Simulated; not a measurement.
Pa6+, configuration [Hg] 6p5.

Method: scalar-relativistic Kohn-Sham, LDA (Slater exchange, VWN5 correlation), spin-polarised, spherical densities, finite nucleus; open shells are filled with parallel spins first (spin-orbit coupling, left out, can overturn this in heavy ions); Fermi nuclear charge, rms radius 5.6995 fm; computed with a radial shooting solver on a logarithmic mesh with Libxc functionals.

Energy parts (eV):
total: -739334.35
kinetic: 864312.01
electron-nucleus: -1861368.96
Hartree: 269872.52
exchange-correlation: -12149.92

Orbitals (lengths in bohr, moments of r in powers of bohr; <r^-3> diverges for s and p1/2):
orbital  occ.  eigenvalue (eV)   <1/r>      <r>  <r^-3>
1s up       1        -112876.1   120.1  0.01389       -
1s down     1        -112876.1   120.1  0.01389       -
2s up       1        -21079.22   28.31  0.05831       -
2s down     1        -21079.19   28.31  0.05831       -
2p up       3        -17609.28   23.81  0.05414   45310
2p down     3        -17609.24   23.81  0.05414   45310
3s up       1        -5355.689   10.45   0.1504       -
3s down     1        -5355.654   10.45   0.1504       -
3p up       3        -4389.174   9.178   0.1543   10940
3p down     3        -4389.137   9.178   0.1543   10940
3d up       5        -3531.903   8.529   0.1403    1229
3d down     5        -3531.868   8.529   0.1403    1229
4s up       1        -1406.980   4.558   0.3262       -
4s down     1        -1406.928   4.558   0.3262       -
4p up       3        -1090.794   4.022   0.3508    2861
4p down     3        -1090.738   4.022   0.3508    2861
4d up       5        -766.6241   3.633   0.3643   292.1
4d down     5        -766.5640   3.634   0.3643   292.1
4f up       7        -421.0833   3.289   0.3620   64.84
4f down     7        -421.0216   3.289   0.3620   64.85
5s up       1        -365.3082   2.052   0.6805       -
5s down     1        -365.1791   2.052   0.6805       -
5p up       3        -267.4813   1.776   0.7647   675.1
5p down     3        -267.3372   1.776   0.7645   675.4
5d up       5        -162.8433   1.475   0.8957   56.38
5d down     5        -162.6241   1.477   0.8946   56.50
6s up       1        -110.1944  0.9216    1.434       -
6s down     1        -109.4908  0.9234    1.433       -
6p up       3         -83.4849  0.7760    1.675   140.5
6p down     2         -82.7199  0.7759    1.676   140.6
5f up       0         -67.5933   1.010    1.276   6.558
5f down     0         -67.0964   1.014    1.271   6.629
7s up       0         -48.6319  0.4780    2.737       -
7s down     0         -48.2984  0.4751    2.750       -

The highest occupied level is 6p down at -82.720 eV. Summed over all electrons, <r^2> = 39.45 bohr^2, which gives a Langevin (diamagnetic) susceptibility term of -31.2 x 10^-6 cm^3/mol. Spin moment in Bohr magnetons: 1. For comparison, the ionisation energy in NIST's Atomic Spectra Database is 85 eV (theoretical). In exact Kohn-Sham theory the highest level is minus the ionisation energy, but local and semilocal functionals leave it too shallow, through self-interaction and a potential that decays too fast; potentials with the right tail come closer. The electron density at the nucleus is 6.27e+06 e/bohr^3 (large components only). The density falls to 0.001 e/bohr^3 at r = 3.21 bohr. The spin density at the nucleus is -9.257 e/bohr^3 (1s -1.458, 2s 0.397, 3s 0.325, 4s -0.019, 5s -0.306, 6s -8.197).

The calculation behind this needed 0.28 s (wall time) on one thread (processor not recorded).
